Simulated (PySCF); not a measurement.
# Field gradients at the hydrogen positions

C₅H₈F₂Si₂.
Numbering: `[CH:1]#[C:2][C@@H:3]1[CH2:4][SiH2:5][Si@@H:6]([F:7])[C@H:8]1[F:9]` (hydrogens: H10 on C1; H11 on C3; H12, H13 on C4; H14, H15 on Si5; H16 on Si6; H17 on C8)

Geometry (GFN2-xTB, Å), atoms numbered from 1 in this order:
```
atom  x, y, z in Å
C1     2.7088    0.5116   -0.2635
C2     1.6047    0.6844    0.1654
C3     0.2697    0.8838    0.6941
C4    -0.2102   -0.3736    1.4434
Si5   -0.5372   -1.7959    0.1983
Si6   -0.8841   -0.3559   -1.5699
F7    -2.3778   -0.3277   -2.1859
C8    -0.6754    1.2243   -0.4685
F9    -1.9061    1.5909    0.0643
H10    3.6820    0.3699   -0.6282
H11    0.2963    1.7322    1.3917
H12    0.5245   -0.6384    2.2040
H13   -1.1329   -0.1208    1.9695
H14   -1.6516   -2.6277    0.6674
H15    0.6538   -2.6441    0.0706
H16   -0.0607   -0.2120   -2.7638
H17   -0.3107    2.1111   -0.9988
```

Level: PBE0/pcSseg-1 (PySCF, non-relativistic); Q(2H) = 0.00286 b; rigid geometry, the same for H and D, with no vibrational averaging.

Question: Rank these positions by the coupling χzz of a deuteron there, largest first.
A. H12 (methylene hydrogen)
B. H17 (methine hydrogen)
C. H10 (alkyne hydrogen)
D. H15 (Si–H hydrogen)

Answer: C (266 kHz), A (210 kHz), B (195 kHz), D (109 kHz).

Tabulate Vzz, the asymmetry η and χzz = 234.96 MHz × Q × Vzz for every hydrogen position.

```json
{"atom": "H10", "bonded to": "C1", "bond length (Å)": "1.049", "Vzz (au)": "0.3957", "η": "0.00", "χzz (kHz)": "266"}
{"atom": "H11", "bonded to": "C3", "bond length (Å)": "1.099", "Vzz (au)": "0.2877", "η": "0.01", "χzz (kHz)": "193"}
{"atom": "H12", "bonded to": "C4", "bond length (Å)": "1.090", "Vzz (au)": "0.3124", "η": "0.04", "χzz (kHz)": "210"}
{"atom": "H13", "bonded to": "C4", "bond length (Å)": "1.092", "Vzz (au)": "0.3072", "η": "0.03", "χzz (kHz)": "206"}
{"atom": "H14", "bonded to": "Si5", "bond length (Å)": "1.468", "Vzz (au)": "0.1613", "η": "0.02", "χzz (kHz)": "108"}
{"atom": "H15", "bonded to": "Si5", "bond length (Å)": "1.468", "Vzz (au)": "0.1616", "η": "0.01", "χzz (kHz)": "109"}
{"atom": "H16", "bonded to": "Si6", "bond length (Å)": "1.457", "Vzz (au)": "0.1652", "η": "0.01", "χzz (kHz)": "111"}
{"atom": "H17", "bonded to": "C8", "bond length (Å)": "1.096", "Vzz (au)": "0.2897", "η": "0.09", "χzz (kHz)": "195"}
```

Average by the element that carries the hydrogen.

on C: 214 kHz over 5 positions, mean bond length 1.085 Å; on Si: 109 kHz over 3 positions, mean bond length 1.464 Å.

How does χzz go with the bond length over the 5 C–H bonds?

A straight-line fit has a slope of -14.5 kHz for each 0.01 Å, with a correlation coefficient of -1.00, over lengths from 1.049 to 1.099 Å. The longer bonds have the smaller couplings here.

Give the 2H NMR doublet splittings at H17 for a magnetic field along the z, y and x axes of the gradient: 3χ/2, 3χ(1 + η)/4, 3χ(1 − η)/4.

With |χ| = 194.7 kHz and η = 0.088: 292, 159 and 133 kHz, to first order and without motion.

Geometry: GFN2-xTB, one conformer, isolated molecule. GFN2-xTB bond lengths can be off by several hundredths of an ångström, more for odd bonds, and the gradients follow them. The basis is small and wasn't made for field gradients, so the couplings can be 20 % off.

Time and hardware: the PBE0/pcSseg-1 NMR shielding run behind this (17 atoms in its input) took 73 s of wall time on one thread of Arm Neoverse N1, with a peak memory of 0.92 GiB. The host was shared with other jobs, which can slow a run.
